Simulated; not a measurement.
nido-2,3-C2B4H8 (SiH3 for H, site c on C) (C2H10B4Si). Charge 0, multiplicity 1. Geometry PBE-D4/def2-SVP; atoms count from 1.

Cartesian coordinates in Å:
```
B -0.0221 1.9259 0.2087
B 1.0604 -0.5096 -0.5238
B 1.5651 1.1578 -0.1168
B 0.4164 0.3361 0.9097
C -1.0201 0.7784 0.0212
C -0.4701 -0.5007 -0.3469
Si -1.4587 -2.1061 -0.2166
H -2.0376 0.8220 0.4466
H -0.1960 2.9946 0.7410
H 1.7969 -1.4620 -0.6139
H 2.6708 1.5845 0.1022
H 0.4916 0.0263 2.0715
H -0.5801 -3.2230 0.2703
H -1.9813 -2.4539 -1.5844
H -2.6280 -1.9257 0.7167
H 0.8403 2.0827 -0.7981
H 1.5526 0.4727 -1.2874
```

Another isomer (singlet) lies 0.04 eV lower at PBE0-D4/def2-TZVP; other spin states weren't run for this one.

Question: Estimate the Mulliken populations from the PBE0/def2-TZVP orbitals of the program.

Answer: 
| atom | charge (e) |
| --- | --- |
| B1 | -0.09 |
| B2 | -0.14 |
| B3 | -0.30 |
| B4 | -0.01 |
| C5 | -0.19 |
| C6 | -0.02 |
| Si7 | 0.13 |
| H8 | 0.13 |
| H9 | 0.03 |
| H10 | 0.04 |
| H11 | 0.04 |
| H12 | 0.05 |
| H13 | -0.01 |
| H14 | -0.01 |
| H15 | -0.02 |
| H16 | 0.18 |
| H17 | 0.18 |
Mulliken values depend strongly on the basis.

Question: And the Mayer bond orders between heavy atoms (over 0.3)?

Answer: B1–B3 0.57 (1.79 Å); B1–B4 0.49 (1.79 Å); B1–C5 1.09 (1.53 Å); B2–B3 0.57 (1.79 Å); B2–B4 0.49 (1.78 Å); B2–C6 1.06 (1.54 Å); B3–B4 0.65 (1.75 Å); B4–C5 0.56 (1.75 Å); B4–C6 0.50 (1.75 Å); C5–C6 1.17 (1.44 Å); C6–Si7 0.96 (1.89 Å).
